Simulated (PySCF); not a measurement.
Species: C₂H₂BF₂O (charge +1).
SMILES with atom numbers: `[O+:1]#[C:2][CH2:3][B:4]([F:5])[F:6]` (hydrogens: H7, H8 on C3)

Theory: PySCF, TDDFT PBE0/def2-SVPD, vertical, gas phase, core orbitals frozen in the response. Geometry: PBE0-D3(BJ)/def2-SVP, one conformer, isolated ion. Torsions of this conformer, `[O+:1]#[C:2][CH2:3][B:4]([F:5])[F:6]`: C2–C3–B4–F5 1°.

Computed states:

```tsv
state	E (eV)	f
S1	7.14	0.0004
S2	7.79	0.086
S3	8.55	0.0001
S4	8.64	0.013
S5	8.78	0.0022
S6	8.93	0.0062
S7	8.97	0.0000
S8	9.31	0.0077
S9	9.42	0.126
S10	9.69	0.0044
```

Broadening: Gaussians 0.4 eV wide at half height, area fixed by f = 4.319×10⁻⁹ ∫ε dν̃. The width is an assumption, not a result. The curve ends short of the highest state used, and states not computed would add to its high-energy end.

Task: What does the envelope look like, and where are its maxima?

Result: 
λ (nm), ε (L mol⁻¹ cm⁻¹) and a bar:
```
    136.4       1780 #########
    137.6       1063 ######
    138.9        885 #####
    140.1        956 #####
    141.3       1074 ######
    142.6       1138 ######
    143.8       1074 ######
    145.1        869 #####
    146.3        617 ###
    147.5        384 ##
    148.8        221 #
    150.0        193 #
    151.2        330 ##
    152.5        753 ####
    153.7       1479 ########
    155.0       2637 ##############
    156.2       3890 ####################
    157.4       5022 ##########################
    158.7       5734 ##############################
    159.9       5707 ##############################
    161.2       4980 ##########################
    162.4       3912 ####################
    163.6       2764 ##############
    164.9       1694 #########
    166.1        978 #####
    167.3        518 ###
    168.6        243 #
    169.8        119 #
    171.1         62 
    172.3         42 
    173.5         34 
    174.8         30 
    176.0         26 
    177.3         21 
    178.5         16 
    179.7         11 
    181.0          7 
    182.2          4 
    183.5          2 
    184.7          1 
    185.9          1 
    187.2          0 
    188.4          0 
    189.6          0
```

Maxima: 159 nm (7.79 eV), ε about 5800, made up of S2 (100%); 143 nm (8.69 eV), ε about 1100, made up of S4 (75%), S5 (12%) and S6 (14%) (ε in L mol⁻¹ cm⁻¹; maxima over ε = 5, shares over 10%). At its high-energy end, 9.09 eV, the curve is still rising (ε about 1800, from S6, S8 and S9).

Task: Coming from long wavelengths, where does ε first pass 100 L mol⁻¹ cm⁻¹?

Result: At about 170 nm (7.29 eV), 0.15 eV above S1.

Task: What would ε be at 7.79 eV, the highest of these maxima, with half the width (0.2 eV)?

Result: About 11600 L mol⁻¹ cm⁻¹ against 5810, a factor of about 2.00; a lone state at its own centre would give exactly 2.

All these states lie below the vertical ionisation energy of 19.54 eV (ΔSCF).

Time and hardware: the TDDFT PBE0/def2-SVPD run behind this (8 atoms in its input) took 52 s of wall time on one thread (processor not recorded).
